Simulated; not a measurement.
Values are calculated unless marked as measured or tabulated.
Spin polarisation of the 6d3 shell in Sg3+. Start: [Rn] 5f14 6d(up 1.5, down 1.5); electrons of 6d are moved from spin down to spin up, other shells keep equal spins. Code: a radial shooting solver on a logarithmic mesh with Libxc functionals. Model: scalar-relativistic Kohn-Sham, PBE, spin-polarised, spherical densities, finite nucleus; Fermi nuclear charge, rms radius of each element as measured or else 0.836 A^(1/3) + 0.57 fm.

moment (Bohr magnetons)  E - E(0) (eV)  e(6d up) (eV)  e(6d down) (eV)  5f down minus up (eV)
0                                0.000        -29.103          -29.103                  0.000
0.75                            -0.104        -29.369          -28.816                  0.095
1.5                             -0.415        -29.613          -28.508                  0.190
2.25                            -0.932        -29.836          -28.177                  0.286
3                               -1.662        -30.037          -27.778                  0.383

At moment 3 the spin-polarisation energy is -1.662 eV and the 6d exchange splitting 2.259 eV, that is 0.753 eV per Bohr magneton; E = -I m^2/4 would give I = 0.739 eV.

Timing: 5 timed runs behind this took 0.34 to 0.35 s of wall time each (median 0.34 s), on one thread (processor not recorded).
